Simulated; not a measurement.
Isolated molecules relaxed with PBE0-D4/def2-TZVP; ΔE leaves out vibrations. CBS: MP2 limit from def2 TZ/QZ plus the TZ coupled-cluster correction, frozen cores. Functionals use def2-TZVPP. B3LYP here is the variant with VWN-RPA as its local correlation; programs differ in this. Each species was taken in one conformer, which may not be the lowest.

Consider the formal exchange of groups at the Si–F bond: `F[SiH](Cl)O[SiH3]` + `CCO[SiH3]` → `[SiH3]O[SiH](Cl)O[SiH3]` + `CCF`.

```csv
level,ΔE (kcal/mol),difference from CCSD(T)/CBS
PBE-D4,3.4,-0.4
r2SCAN-D4,3.3,-0.5
PBE0-D4,3.0,-0.8
B3LYP-D4,2.4,-1.4
ωB97X-V,3.0,-0.8
ωB97M-V,3.2,-0.6
B2PLYP,3.9,0.1
PBE,4.3,0.5
r2SCAN,3.6,-0.2
PBE0,3.8,0.0
B3LYP,3.7,-0.1
HF/def2-TZVPP,2.2,-1.6
MP2/def2-TZVPP,4.4,0.6
SCS-MP2/def2-TZVPP,3.9,0.1
CCSD/def2-TZVPP,3.6,-0.2
CCSD(T)/def2-TZVPP,3.7,-0.1
HF/def2-QZVPP,2.3,-1.5
MP2/def2-QZVPP,4.4,0.6
SCS-MP2/def2-QZVPP,4.0,0.2
HF/CBS(def2),2.3,-1.5
MP2/CBS(def2),4.4,0.6
CCSD/CBS(def2),3.6,-0.2
CCSD(T)/CBS,3.8,0
```

Largest T1 diagnostic among the species: 0.011.

In def2-TZVPP, CCSD(T) changes the Hartree–Fock value by +1.5 kcal/mol (the triples alone add +0.1 kcal/mol) and MP2 changes it by +2.2 kcal/mol. The D4 term adds −1.3 kcal/mol with B3LYP and −0.8 kcal/mol with PBE0; it sums over pairs of atoms, weighted by their polarisabilities, and B3LYP, whose exchange is more repulsive, gets the larger term.

CCSD(T)/CBS has its own doubt, a few kJ/mol and more with outer-core shells, so smaller differences from it don't rank the levels.

Wall-clock times of runs on species here (8 to 13 atoms): PBE-D4/def2-TZVPP single point (4 runs), 1.6 to 2.5 s each on 2 to 4 threads, plus one NVIDIA H100 GPU for one of the runs; PBE0-D4/def2-TZVP vibrational analysis (3 runs), 30 s to 2 min each on 2 to 4 threads. They ran on various AMD EPYC and Arm Neoverse processors (where recorded). Some hosts and some GPUs were shared, and the program was a development build.
